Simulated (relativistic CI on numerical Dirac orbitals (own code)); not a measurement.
## F2+ to Ts2+: a trend down a group

Computed by Dirac-Coulomb-Breit CI, KLI orbitals optimised for each configuration, model QED, unscaled Slater integrals (own radial code, finite nucleus).

Each species is treated in one configuration, given outside its closed core. Radial values are for the open shell of highest l, unscaled and averaged over j; ζ includes the Breit term. Labels give the leading LS character, summed over repeated terms.

```tsv
Ion	Configuration	Its lowest level	LS weight (%)	ζ (cm⁻¹)	g_J	g√(J(J+1))	⟨r⟩ (bohr)	⟨r²⟩ (bohr²)
F2+	2p³	⁴S°3/2	100	368.6	2.002	3.88	0.8921	0.9952
Cl2+	3p³	⁴S°3/2	100	788.7	2.002	3.88	1.613	3.033
Br2+	4p³	⁴S°3/2	99	3231	1.995	3.86	1.871	4.007
I2+	5p³	⁴S°3/2	94	6624	1.954	3.78	2.233	5.631
At2+	6p³	?	?	?	?	?	?	?
Ts2+	7p³	J = 3/2 (mixed)	45	55630	1.386	2.68	2.524	7.225
```

Q: Fill in the row of At2+.

A: Its lowest level ⁴S°3/2; LS weight (%) 53; ζ (cm⁻¹) 20220; g_J 1.598; g√(J(J+1)) 3.10; ⟨r⟩ (bohr) 2.37; ⟨r²⟩ (bohr²) 6.324.

ζ grows 151-fold down the group, which carries the coupling from LS towards jj.

Cost: 6 timed runs behind this took 0.05 to 0.24 s of wall time each (median 0.1 s), on one thread (processor not recorded).
